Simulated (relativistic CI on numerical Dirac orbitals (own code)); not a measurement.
**Forbidden lines of Cf36+**

Computed by Dirac-Coulomb-Breit CI, orbitals from a KLI potential per configuration, model QED, unscaled Slater integrals (own radial code, finite nucleus).

Configurations in the expansion (outside the closed core [Kr]): 4d10.4f14.5s2, 4d10.4f14.5s.5p, 4d10.4f14.5s.5d, 4d10.4f14.5s.5f, 4d10.4f14.5p.5d, 4d10.4f13.5s2.5p, 4d10.4f14.5s.5g, 4d10.4f13.5s2.5d, 4d10.4f14.5s.6s, 4d10.4f14.5p.5g, 4d10.4f14.5d.5f, 4d10.4f14.5s.6p, 4d10.4f13.5s2.5f, 4d10.4f14.5s.6d, 4d10.4f13.5s2.6s, 4d9.4f14.5s2.5p, 4d10.4f14.5s.6f, 4d10.4f14.5p2, 4d10.4f13.5p3, 4d10.4f13.5p2.5d, 4d10.4f14.5d2, 4d10.4f13.5p.5d2, 4d10.4f13.5d3, 4d10.4f14.5f2, 4d10.4f13.5p.5f2, 4d10.4f13.5d.5f2, 4d10.4f14.5p.5f, 4d10.4f13.5p2.5f, 4d10.4f13.5p.5d.5f, 4d10.4f14.5g2, 4d10.4f13.5p.5g2, 4d10.4f13.5d.5g2, 4d10.4f14.5d.5g, 4d10.4f13.5p.5d.5g, 4d10.4f13.5d2.5g. Double excitations out of closed p, d and f shells are left out; levels of such configurations are missing from the list, as are those of other unlisted configurations, and high levels can miss mixing partners. These lack a partner that the ground configuration has and come out too high: 4d10.4f13.5s2.6s, 4d9.4f14.5s2.5p, 4d10.4f13.5s2.5f.

| λ vac (nm) | Lower | Upper | Type | A (s⁻¹) | E lower (eV) | E upper (eV) |
| --- | --- | --- | --- | --- | --- | --- |
| 2.8378 | 4d10.4f14.5p2 1D_2 [8] | 4d10.4f13.5p3 3G_3 [131] | E2 | 1.61e+07 | 270.359 | 707.259 |
| 2.8629 | 4d10.4f14.5p2 3P_2 [17] | 4d10.4f13.5p3 1G_4 [239] | E2 | 1.60e+07 | 382.991 | 816.057 |
| 2.8688 | 4d10.4f14.5p2 1D_2 [8] | 4d10.4f13.5p3 3P_0 [128] | E2 | 4.36e+07 | 270.359 | 702.546 |
| 2.8719 | 4d10.4f14.5p2 3P_2 [17] | 4d10.4f13.5p3 3F_2 [236] | E2 | 2.17e+07 | 382.991 | 814.705 |
| 2.8839 | 4d10.4f14.5p2 3P_2 [17] | 4d10.4f13.5p3 3F_3 [227] | E2 | 9.49e+06 | 382.991 | 812.907 |
| 2.8925 | 4d10.4f14.5p2 3P_0 [4] | 4d10.4f13.5p3 3F_2 [75] | E2 | 5.53e+07 | 162.667 | 591.313 |
| 2.8992 | 4d10.4f14.5p2 3P_1 [7] | 4d10.4f13.5p3 5F_1 [119] | E2 | 3.64e+07 | 269.093 | 696.749 |
| 2.9299 | 4d10.4f14.5s2 1S_0 [1] | 4d10.4f13.5s2.5p 3F_2 [29] | E2 | 3.40e+07 | 0.000 | 423.169 |
| 2.9636 | 4d10.4f14.5p2 3P_2 [17] | 4d10.4f13.5p3 1D_2 [203] | E2 | 1.99e+07 | 382.991 | 801.351 |
| 2.9885 | 4d10.4f14.5p2 1D_2 [8] | 4d10.4f13.5p3 1D_2 [109] | E2 | 7.24e+07 | 270.359 | 685.234 |
| 2.9910 | 4d10.4f14.5p2 3P_2 [17] | 4d10.4f13.5p3 3F_3 [190] | E2 | 7.22e+07 | 382.991 | 797.519 |
| 2.9949 | 4d10.4f14.5p2 3P_2 [17] | 4d10.4f13.5p3 3F_4 [189] | E2 | 1.23e+08 | 382.991 | 796.979 |
| 3.0035 | 4d10.4f14.5p2 1S_0 [18] | 4d10.4f13.5p3 1D_2 [203] | E2 | 6.98e+07 | 388.557 | 801.351 |
| 3.0261 | 4d10.4f14.5p2 1D_2 [8] | 4d10.4f13.5p3 3F_4 [95] | E2 | 1.80e+07 | 270.359 | 680.079 |
| 3.0622 | 4d10.4f14.5s2 1S_0 [1] | 4d10.4f13.5s2.5p 1D_2 [22] | E2 | 1.24e+08 | 0.000 | 404.881 |
| 3.8880 | 4d10.4f14.5p2 3P_1 [7] | 4d10.4f13.5p3 3D_1 [73] | E2 | 1.83e+07 | 269.093 | 587.984 |
| 10.897 | 4d10.4f13.5s2.5p 3D_3 [9] | 4d10.4f13.5s2.5p 1F_3 [23] | M1 | 4.66e+06 | 292.472 | 406.249 |
| 11.015 | 4d10.4f13.5s2.5p 3G_3 [11] | 4d10.4f13.5s2.5p 3G_4 [28] | M1 | 6.19e+06 | 309.306 | 421.869 |
| 11.150 | 4d10.4f13.5s2.5p 3G_4 [10] | 4d10.4f13.5s2.5p 3G_5 [21] | M1 | 6.08e+06 | 293.032 | 404.229 |
| 11.675 | 4d10.4f14.5s.5p 3P°_1 [3] | 4d10.4f14.5s.5p 3P°_2 [5] | M1 | 5.72e+06 | 77.737 | 183.930 |

Terms are leading LS components. Brackets give the number of a level in order of energy, since labels repeat. The list gives strong lines, with weight on those to low levels, among the lowest 400 of 10583 levels, so that lines to higher ones, which can be the strongest, are missing. Levels whose partners in the same complex of configurations lie outside the list can be far off, and so can their lines. Rates are taken at the computed energies, electric ones in the length gauge.

At this charge energies of transitions that change n are usually good to better than 1 %, and those within a shell (Δn = 0) to a few per cent.

LS names give the leading component of a level, which can be under half, so a name can repeat, a term be missing and a line seem to break the LS rules.

Time and hardware: the calculation behind this took 17 s of wall time on one thread of Arm Neoverse V1. The host was shared with other jobs, which can slow a run.
